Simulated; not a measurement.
Consider the ligand exchange at the Si–N bond: `C[Si](C)(N)S` + H₂S → `C[Si](C)(S)S` + NH₃.

Calculated with an electronic-structure code (gas phase, PBE0-D4/def2-TZVP geometries, no zero-point term in ΔE). CCSD(T)/CBS adds triple-zeta CCSD(T) − MP2 to the extrapolated MP2 energy (def2 sets, frozen cores). This one scheme is used for every species. Functionals use def2-TZVPP. One conformer a species, not always the lowest.

```tsv
level	ΔE (kcal/mol)
ωB97X-V	-1.5
PBE0	-2.7
MP2/def2-TZVPP	-2.5
CCSD(T)/def2-TZVPP	-1.4
```

(1) What does CCSD(T)/CBS give? (Best estimate.)

Largest T1 diagnostic among the species: 0.010.

Results:

(1) The calculation gave: -2.1 kcal/mol. The listed levels differ from it by 0.6, -0.6, -0.4, 0.7 kcal/mol.

In def2-TZVPP, CCSD(T) changes the Hartree–Fock value by −2.5 kcal/mol (the triples alone add −0.7 kcal/mol) and MP2 changes it by −3.7 kcal/mol. The D4 term adds −1.0 kcal/mol with B3LYP and −0.5 kcal/mol with PBE0; it sums over pairs of atoms, weighted by their polarisabilities, and B3LYP, whose exchange is more repulsive, gets the larger term.

B3LYP here is the variant with VWN-RPA as its local correlation; programs differ in this.

CCSD(T)/CBS has its own doubt, a few kJ/mol and more with outer-core shells, so smaller differences from it don't rank the levels.

Wall times of runs on species here (3 to 14 atoms): PBE0-D4/def2-TZVPP single point (4 runs), 0.25 to 4.9 s each; CCSD(T)/def2-TZVPP single point (4 runs), 0.3 s to 15 min each. They ran on 2 to 4 threads of various AMD EPYC and Arm Neoverse processors (where recorded). Some hosts were shared with other jobs. The program was a development build.
